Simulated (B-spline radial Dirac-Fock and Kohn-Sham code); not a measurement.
# How the binding energies of Fm¹¹⁺ add up

System: fermium as Fm¹¹⁺, [Xe] 4f14 5d10 5f7 6s2 6p2; nuclear rms radius 5.8852 fm (A = 257).

The computed values come from an atomic code on a B-spline grid: relaxed Dirac-Fock hole states (ΔSCF) with Breit and QED corrections and a finite nucleus. The model has no electron correlation. Energies are counted from the vacuum level.

All terms are in eV, carry their sign (relaxation lowers the binding energy) and add up to the binding energy; ⟨r⟩ is the mean radius of the orbital in the initial state.

| subshell | −ε (Koopmans) | relaxation | Gaunt | retardation | self-energy | vacuum polarisation | binding energy | ⟨r⟩ (bohr) |
| --- | --- | --- | --- | --- | --- | --- | --- | --- |
| K (1s) | 143224.9 | -108.88 | -714.87 | 69.68 | -483.79 | 137.63 | 142124.7 | 0.012 |
| L1 (2s) | 27997.9 | -63.39 | -91.26 | 7.37 | -84.06 | 23.44 | 27790.0 | 0.049 |
| L2 (2p1/2) | 27062.9 | -69.94 | -152.54 | 13.38 | -11.22 | 3.76 | 26846.4 | 0.040 |
| L3 (2p3/2) | 21211.1 | -61.92 | -91.87 | 23.00 | -7.84 | -0.66 | 21071.8 | 0.051 |
| M1 (3s) | 7486.9 | -34.66 | -18.87 | 1.60 | -19.75 | 5.57 | 7420.8 | 0.129 |
| M2 (3p1/2) | 7058.6 | -36.53 | -31.10 | 2.17 | -3.18 | 0.99 | 6991.0 | 0.121 |
| M3 (3p3/2) | 5668.8 | -32.13 | -18.20 | 4.80 | -2.16 | -0.21 | 5620.9 | 0.141 |
| M4 (3d3/2) | 5008.0 | -36.18 | -13.80 | 1.41 | 1.15 | -0.24 | 4960.4 | 0.121 |
| M5 (3d5/2) | 4742.9 | -34.80 | -9.78 | 1.53 | 0.50 | -0.22 | 4700.1 | 0.127 |
| N1 (4s) | 2186.0 | -14.96 | -4.62 | 0.40 | -5.42 | 1.54 | 2163.0 | 0.279 |
| N2 (4p1/2) | 1986.3 | -15.25 | -7.67 | 0.51 | -0.77 | 0.26 | 1963.3 | 0.276 |
| N3 (4p3/2) | 1604.4 | -13.01 | -4.05 | 1.21 | -0.51 | -0.08 | 1588.0 | 0.313 |
| N4 (4d3/2) | 1290.8 | -13.46 | -2.49 | 0.21 | 0.36 | -0.08 | 1275.3 | 0.307 |
| N5 (4d5/2) | 1222.6 | -12.84 | -1.50 | 0.26 | 0.20 | -0.07 | 1208.6 | 0.318 |
| N6 (4f5/2) | 809.1 | -14.06 | -0.17 | -0.10 | 0.34 | -0.06 | 795.0 | 0.301 |
| N7 (4f7/2) | 790.4 | -13.72 | 0.29 | -0.09 | 0.27 | -0.06 | 777.1 | 0.307 |
| O1 (5s) | 663.6 | -4.77 | -1.16 | 0.10 | -1.44 | 0.41 | 656.7 | 0.569 |
| O2 (5p1/2) | 578.4 | -4.59 | -1.85 | 0.11 | -0.17 | 0.06 | 572.0 | 0.586 |
| O3 (5p3/2) | 479.0 | -3.56 | -0.90 | 0.30 | -0.10 | -0.03 | 474.7 | 0.661 |
| O4 (5d3/2) | 350.8 | -3.07 | -0.41 | 0.03 | 0.11 | -0.02 | 347.4 | 0.713 |
| O5 (5d5/2) | 335.4 | -2.80 | -0.20 | 0.05 | 0.07 | -0.02 | 332.5 | 0.738 |
| O6,7 (5f) | 191.5 | -1.74 | 0.12 | -0.02 | 0.07 | -0.01 | 189.9 | 0.905 |
| P1 (6s) | 234.8 | -0.71 | -0.30 | 0.02 | -0.39 | 0.11 | 233.5 | 1.143 |
| P2,3 (6p) | 190.4 | -0.44 | -0.30 | 0.06 | -0.02 | 0.00 | 189.7 | 1.357 |

For the deepest level, K (1s), the Breit terms make up -0.454 % of the binding energy, QED -0.244 % and orbital relaxation -0.077 %.

Going to the tabulated ground configuration of the next ion removes an electron from O6,7 (5f), computed at 189.9 eV. NIST lists 209 ± 10 eV as the ionisation energy of this species (theoretical), +19.09 eV from the computed value. Where a p, d or f shell is open in either ion the computed value averages over both j values and all terms, while the table refers to the lowest levels; that difference holds spin-orbit splitting (largest in heavy or highly charged ions), term energies where several electrons share open shells, and correlation, and it can reach 10 % or more.
